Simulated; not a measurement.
Coulomb parameter of the 5f shell of the americium ion Am2+ in the model configuration [Rn] 5f5.5 7s1.5, as a second difference U = [E(n + 0.25) + E(n - 0.25) - 2 E(n)] / (0.25)^2 with all orbitals relaxed. "Bare": the charge of the atom changes with n. "Screened": the 7s shell takes up the change at fixed total charge, which measures U(5f,5f) + U(7s,7s) - 2 U(5f,7s). Calculated with a radial shooting solver on a logarithmic mesh with Libxc functionals: scalar-relativistic Kohn-Sham, LDA (Slater exchange, Perdew-Wang correlation), spin-unpolarised, spherical densities, point nucleus.

[
 {"case": "start", "configuration": "[Rn] 5f5.5 7s1.5", "E - E(n) (eV)": "0.000"},
 {"case": "bare +0.25", "configuration": "[Rn] 5f5.75 7s1.5", "E - E(n) (eV)": "-5.657"},
 {"case": "bare -0.25", "configuration": "[Rn] 5f5.25 7s1.5", "E - E(n) (eV)": "6.522"},
 {"case": "screened +0.25", "configuration": "[Rn] 5f5.75 7s1.25", "E - E(n) (eV)": "-1.560"},
 {"case": "screened -0.25", "configuration": "[Rn] 5f5.25 7s1.75", "E - E(n) (eV)": "1.819"}
]

U(bare) = 13.841 eV, U(screened by 7s) = 4.139 eV, against the Slater integral F0(5f,5f) = 20.207 eV with frozen orbitals.

Time and hardware: 5 timed runs behind this needed 0.22 to 0.24 s of wall time each (median 0.23 s), on one thread of Intel Xeon Platinum 8488C. The hosts were shared, so the times are rough.
